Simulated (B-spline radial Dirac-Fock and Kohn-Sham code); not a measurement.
# Binding energies of No

System: the No atom, configuration 1s2 2s2 2p6 3s2 3p6 3d10 4s2 4p6 4d10 4f14 5s2 5p6 5d10 5f14 6s2 6p6 6d2 (an excited configuration); nuclear rms radius 5.8989 fm (A = 259).

The computed values come from a B-spline atomic structure program: multi-electron Dirac-Fock with separately optimised hole states, Breit and Lamb-shift corrections added in first order. Correlation and solid-state effects are left out. Energies are counted from the vacuum level.

All terms are in eV, carry their sign (relaxation lowers the binding energy) and add up to the binding energy; ⟨r⟩ is the mean radius of the orbital in the initial state.

```csv
subshell,−ε (Koopmans),relaxation,Gaunt,retardation,QED,binding energy,⟨r⟩ (bohr)
K (1s),150389.8,-121.43,-768.27,74.90,-372.12,149202.8,0.012
L1 (2s),29466.0,-75.03,-99.33,8.10,-66.13,29233.6,0.048
L2 (2p1/2),28501.1,-81.75,-165.60,14.11,-9.00,28258.8,0.038
L3 (2p3/2),22009.0,-73.19,-98.20,24.90,-9.45,21853.0,0.050
M1 (3s),7767.1,-45.91,-20.76,1.80,-15.46,7686.8,0.125
M2 (3p1/2),7323.5,-47.84,-33.99,2.29,-2.60,7241.3,0.117
M3 (3p3/2),5774.7,-43.08,-19.60,5.24,-2.69,5714.6,0.138
M4 (3d3/2),5093.0,-47.24,-15.03,1.56,0.93,5033.2,0.118
M5 (3d5/2),4802.1,-45.78,-10.66,1.69,0.25,4747.6,0.124
N1 (4s),2140.2,-25.42,-5.14,0.46,-4.28,2105.8,0.270
N2 (4p1/2),1932.0,-25.74,-8.46,0.54,-0.64,1897.7,0.267
N3 (4p3/2),1503.2,-23.19,-4.39,1.33,-0.70,1476.2,0.305
N4 (4d3/2),1177.3,-23.70,-2.74,0.24,0.26,1151.4,0.298
N5 (4d5/2),1101.7,-23.00,-1.66,0.29,0.09,1077.4,0.309
N6 (4f5/2),672.6,-24.27,-0.23,-0.10,0.27,648.3,0.291
N7 (4f7/2),651.5,-23.88,0.27,-0.09,0.20,628.0,0.297
O1 (5s),512.5,-13.61,-1.27,0.11,-1.16,496.5,0.550
O2 (5p1/2),423.7,-13.25,-2.03,0.11,-0.16,408.4,0.566
O3 (5p3/2),312.0,-11.57,-0.93,0.32,-0.17,299.6,0.646
O4 (5d3/2),180.6,-10.58,-0.42,0.03,0.07,169.7,0.706
O5 (5d5/2),163.6,-10.07,-0.18,0.04,0.03,153.4,0.733
O6 (5f5/2),16.12,-7.32,0.10,-0.03,0.04,8.91,1.017
O7 (5f7/2),13.46,-6.97,0.16,-0.03,0.02,6.64,1.060
P1 (6s),76.57,-5.38,-0.24,0.02,-0.24,70.73,1.230
P2 (6p1/2),47.74,-4.77,-0.31,0.01,-0.03,42.63,1.357
P3 (6p3/2),29.31,-3.68,-0.11,0.04,-0.02,25.54,1.652
"P4,5 (6d)",2.58,-0.54,0.00,0.00,0.00,2.05,4.742
```

For the deepest level, K (1s), the Breit terms make up -0.465 % of the binding energy, QED -0.249 % and orbital relaxation -0.081 %.

Spin-orbit splittings: 2p 6405.8 eV, 3p 1526.8 eV, 3d 285.6 eV, 4p 421.5 eV, 4d 73.99 eV, 4f 20.22 eV, 5p 108.8 eV, 5d 16.28 eV.
